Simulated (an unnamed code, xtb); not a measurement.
## Isomers of CH5ClMoN2 in order of energy

3 gas-phase structures of CH5ClMoN2, from a drawn sample of its isomers (lower ones may exist). Each was relaxed with GFN2-xTB:

A. the triplet with the links of `[CH3][Mo](=[NH])(=[NH])[Cl]`
B. a singlet given by its coordinates
C. a singlet given by its coordinates

B (Å):

```xyz
10

C    -1.2791   -0.4696   -0.4234
Cl   -0.1190    2.6587    0.2299
Mo    0.4969    0.5826    0.2022
N     0.7833   -0.1632    1.7427
N     1.6027    0.1159   -1.0506
H    -1.2174   -1.5601   -0.4882
H    -2.0948   -0.2371    0.2793
H    -1.5816   -0.1072   -1.4182
H     1.1324   -0.6467    2.5635
H     2.3595   -0.2245   -1.6342
```

Close contacts (Å): C1–Mo3 2.16, Cl2–Mo3 2.17, Mo3–N4 1.74, Mo3–N5 1.74, C1–H6 1.09, C1–H7 1.10, C1–H8 1.10, N4–H9 1.01, N5–H10 1.01.

C (Å):

```xyz
10

C     1.3801    0.2209   -1.1304
Cl    0.6480    2.9425    0.4971
Mo    0.3293    0.7555    0.2879
N     0.6140   -0.0836    1.8148
N    -1.4358   -0.5503   -0.4983
H    -0.8982   -1.3926   -0.2542
H    -2.3308   -0.5499    0.0010
H    -1.6007   -0.5435   -1.5071
H     1.1572   -0.6539    2.4604
H     2.2199   -0.1963   -1.6683
```

Close contacts (Å): C1–Mo3 1.84, Cl2–Mo3 2.22, Mo3–N4 1.77, Mo3–N5 2.33, C1–H10 1.08, Mo3–H6 2.53, N4–H9 1.02, N5–H6 1.03, N5–H7 1.02, N5–H8 1.02.

**Question.** Estimate their order in r2SCAN-D4/def2-SVP energy at these geometries, lowest first.

**Answer.** Calculated order at r2SCAN-D4/def2-SVP: B (0.0), C (39.0), A (62.0) kcal/mol.

Energies above the lowest of each column, in kcal/mol; the last columns are at PBE0-D4/def2-SVP geometries (a dash: not run or not comparable):

```csv
structure,GFN2-xTB,HF/STO-3G,r2SCAN-D4/def2-SVP,PBE0-D4/def2-SVP,CCSD(T)/def2-SVP
B,0.0,0.0,0.0,0.0,0.0
C,83.2,75.3,39.0,31.5,26.6
A,–,22.7,62.0,53.4,61.2
```

Every level run on B puts it lowest or level with the lowest. GFN2-xTB has no spin polarisation and isn't compared across spin states. Open shells are spin-unrestricted, some with notable spin contamination. Large T1 diagnostics make some coupled-cluster values less sure. Atoms past krypton carry core potentials in the def2 sets, without spin–orbit terms.

Programs: unnamed code, xtb 6.7.1.

Wall time of the runs with 10 atoms in the input: unnamed code (15 runs), 0.66 s to 3.2 min each. They ran on 2 threads of Arm Neoverse V1. The times give a sense of scale. The hosts were shared, and the unnamed code was a development build.
